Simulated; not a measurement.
A set of 12 reactions (redistribution), with CCSD(T)/CBS values in kJ/mol:

```csv
reaction,ΔE
`CC1=CC(C(F)(F)F)=[O+][Ti-]([OH])([F])([F])[O]1` + `OB(O)Br` → `CC1=CC(C(F)(F)F)=[O+][Ti-]([OH])([OH])([F])[O]1` + `OB(F)Br`,33.2
`C[Si](C)(O)[SiH3]` + `O[SiH](Cl)CCl` → `C[Si](C)(O)Cl` + `O[SiH]([SiH3])CCl`,-12.5
`C[SiH](O)Cl` + `[OH][Mg][SH]` → `C[SiH](O)S` + `[OH][Mg][Cl]`,-26.1
`[CH3][Ga]([CH3])[NH2]` + `C[O][Sc]([Cl])[Cl]` → `C[O][Ga]([CH3])[NH2]` + `[CH3][Sc]([Cl])[Cl]`,141.2
`C[N]([GeH3])[SiH2]F` + `C=CC[SiH3]` → `C=C[CH2][GeH3]` + `CN([SiH3])[SiH2]F`,-34.7
`C[N]([GeH3])[SiH2]F` + `BC[SiH2]F` → `F[SiH2]C[SiH2]F` + `B[N](C)[GeH3]`,-66.3
`C[BH][AlH][OH]` + `[OH][Al]([F])[CH2][SeH]` → `[OH][AlH][CH2][SeH]` + `C[BH][Al]([OH])[F]`,-11.7
`[OH][SnH]([F])[F]` + `B[CH]([GeH3])Br` → `[BH2][SnH]([OH])[F]` + `F[CH]([GeH3])Br`,192.9
`B[Si](Cl)(Cl)Cl` + `[CH3][GeH]([OH])[Cl]` → `[BH2][GeH]([CH3])[OH]` + `Cl[Si](Cl)(Cl)Cl`,0.0
`C[Si@H](O)[Si@H](O)F` + `O[SiH2]C#[C][GeH2][OH]` → `[OH][GeH2][C]#C[SiH](O)F` + `C[SiH](O)[SiH2]O`,-4.9
`O[Si](O)(O)O[SiH2]F` + `CN(C)[SiH3]` → `O[SiH](O)O[SiH2]F` + `CN(C)[SiH2]O`,8.7
`C=[C](Cl)[AlH][CH3]` + `F[BH][AlH][F]` → `C=[C](Cl)[AlH][F]` + `C[BH][AlH][F]`,-60.3
```

Calculated with an electronic-structure code (gas phase, PBE0-D4/def2-TZVP geometries, no zero-point term in ΔE). CBS: MP2 limit from def2 TZ/QZ plus the TZ coupled-cluster correction, frozen cores. DFT in def2-TZVPP. B3LYP here is the variant with VWN-RPA as its local correlation; programs differ in this. Elements past krypton have def2 core potentials. For Br, Ga, Ge, Mg, Sc, Se, Sn, Ti outer-core shells are correlated without core-valence functions, which leaves a few kJ/mol of doubt a bond. Scalar relativity is left out up to krypton. Each species was taken in one conformer, which may not be the lowest. Close contacts that the SMILES don't draw, and that count in the energies: Se···Al 2.74 Å in `[OH][Al]([F])[CH2][SeH]`; Se···Al 2.72 Å in `[OH][AlH][CH2][SeH]`.

(1) Give the mean, mean absolute and largest difference (level minus CCSD(T)/CBS, kJ/mol) for: PBE-D4, r2SCAN-D4, B3LYP-D4, ωB97X-V, ωB97M-V, B2PLYP, PBE, B3LYP, CCSD(T)/def2-TZVPP, HF/def2-QZVPP, MP2/def2-QZVPP, SCS-MP2/def2-QZVPP, HF/CBS(def2), CCSD/CBS(def2). (An estimate is asked.)

The largest T1 diagnostic in the set is 0.021, for `CC1=CC(C(F)(F)F)=[O+][Ti-]([OH])([OH])([F])[O]1` (customary mark 0.02).

CCSD(T)/CBS is a level of theory with its own doubt, and the functionals carry their triple-zeta basis error, so these figures describe this set and don't rank the functionals.

## Answers

(1) Computed: 
```csv
level,mean,mean absolute,largest
PBE-D4,0.5,4.2,-13.9
r2SCAN-D4,0.6,2.0,5.5
B3LYP-D4,0.4,2.8,-12.4
ωB97X-V,0.7,3.3,-11.5
ωB97M-V,0.4,2.1,-7.1
B2PLYP,0.6,2.4,6.7
PBE,0.3,4.9,-16.5
B3LYP,0.0,3.8,-16.7
CCSD(T)/def2-TZVPP,0.5,2.1,-6.9
HF/def2-QZVPP,2.0,6.2,17.7
MP2/def2-QZVPP,0.8,2.2,11.8
SCS-MP2/def2-QZVPP,0.7,1.4,4.5
HF/CBS(def2),2.0,6.2,17.7
CCSD/CBS(def2),-0.1,1.3,2.6
```

Wall-clock times of runs on species here (4 to 20 atoms): PBE-D4/def2-TZVPP single point (47 runs), 0.6 to 15 s each on 2 to 11 threads, plus one NVIDIA H100 GPU for 8 of the runs; wB97X-V/def2-TZVPP single point (47 runs), 1.9 to 20 s each on 2 to 11 threads, plus one NVIDIA H100 GPU for 8 of the runs; MP2/def2-QZVPP single point (46 runs), 3.8 to 38 s each on 2 to 11 threads, plus one NVIDIA H100 GPU for 10 of the runs; PBE0-D4/def2-TZVP vibrational analysis (34 runs), 8.5 s to 4 min each on 2 to 4 threads, plus one NVIDIA H100 GPU for 4 of the runs. They ran on various AMD EPYC, Arm Neoverse and Intel Xeon processors (where recorded). Some hosts and some GPUs were shared, so the times are rough. The program was a development build.
